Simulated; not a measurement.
An input meant for [PrCl6]3- (PrCl6³⁻) (charge -3, triplet).

```yaml
crystal:
  periodic: [false, false, false]
  atoms:
    - {symbol: Pr, position_ang: [-0.000002, 0.000003, 0.000000]}
    - {symbol: Cl, position_ang: [-0.021175, -0.002989, 2.799295]}
    - {symbol: Cl, position_ang: [0.020951, 0.003197, -2.799297]}
    - {symbol: Cl, position_ang: [2.799294, 0.009878, 0.021077]}
    - {symbol: Cl, position_ang: [-2.799267, -0.010059, -0.021075]}
    - {symbol: Cl, position_ang: [-0.009887, 2.811074, 0.003020]}
    - {symbol: Cl, position_ang: [0.010097, -2.811122, -0.003020]}
basis:
  gaussian: {orbitals: def2-mTZVPP}
total_charge: -3
magnetization: {spin_polarized: true, initial_magnetization: 2}
hamiltonian: {xc: {name: HF}}
correlation: {method: mp2, frozen_orbitals: {Pr: 9}}
output: {forces: true}
```

```sh
$ dft run in.yaml --threads 4 --pin off --events-out ev --progress --plain --max-ram 6963MiB
```

Task: Predict how the program answers.

Result: The program refused the input. Frozen orbitals are typed for one element alone, and the program wants a count for each (the count typed has to fit that element's core, too).
```
Functional definition: HF
Error: "frozen_orbitals" has no count for Cl
```

Timing: a run of the calculation behind this (7 atoms in its input) lasted 0.05 s of wall time on 4 threads of Arm Neoverse V1. The host was shared with other jobs. The program was a development build.
